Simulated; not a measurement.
PBE against PBE0 for H9NSi3 (SMILES N[SiH2][SiH2][SiH3]), multiplicity 1. Each level is taken at its own relaxed geometries (where no basis is named, def2-TZVP; DFT functionals carry a dispersion term only where D3 is named).

The structure compared is the lowest at PBE0 among those that both levels reach and that pass the checks made (modes over 15 cm⁻¹, clear bonding, no singlet with degenerate open orbitals and, where defined, T1 under 0.022 for singlets or 0.03 for open shells and <S²> within 0.1 of the pure value). Its geometry at PBE0:

```xyz
13

N      1.9790     0.1800     1.0474
Si     1.4975     0.3088    -0.6045
Si    -0.5831    -0.7386    -0.8654
Si    -2.2260     0.2297     0.4916
H      1.9876    -0.7225     1.4953
H      2.7367     0.7511     1.3877
H      2.4530    -0.2674    -1.6028
H      1.3832     1.7596    -0.9169
H     -0.4629    -2.1860    -0.5183
H     -0.9989    -0.6560    -2.2953
H     -2.3346     1.6858     0.2054
H     -3.5543    -0.3973     0.2494
H     -1.8771     0.0527     1.9265
```
Charge 0, spin multiplicity 1.

```tsv
quantity	PBE	PBE0	PBE − PBE0
N[SiH2][SiH2][SiH3] (C1) above N[SiH2][SiH2][SiH3] (C1) [another conformation, H–N–Si–Si torsions 69/71° against 52/166°] (kcal/mol)	-0.1	0.2	-0.3
mean N–H bond (Å)	1.017	1.008	+0.010
mean N–Si bond (Å)	1.742	1.725	+0.016
mean Si–H bond (Å)	1.500	1.491	+0.009
mean Si–Si bond (Å)	2.351	2.342	+0.009
highest mode (cm⁻¹)	3561	3688	-127
harmonic zero-point energy (kcal/mol)	51.50	53.14	-1.64
```

Energy differences are electronic, without zero-point terms. The ab initio and DFT runs are restricted. Only some starts were tried; other isomers or loose complexes may lie lower. Modes are matched by rank, not by symmetry. 

PBE0 is itself an approximate functional, so these are differences between two approximations. Differences are taken before rounding.
Bonds are judged by distance (1.2 times the sum of covalent radii, 1.32 for bridging hydrogen, 1.5 where pieces are held stiffly; atoms across a flat four-ring of two O, N, S or halogen bridges, and doubly bridged s-block atoms, are not joined).
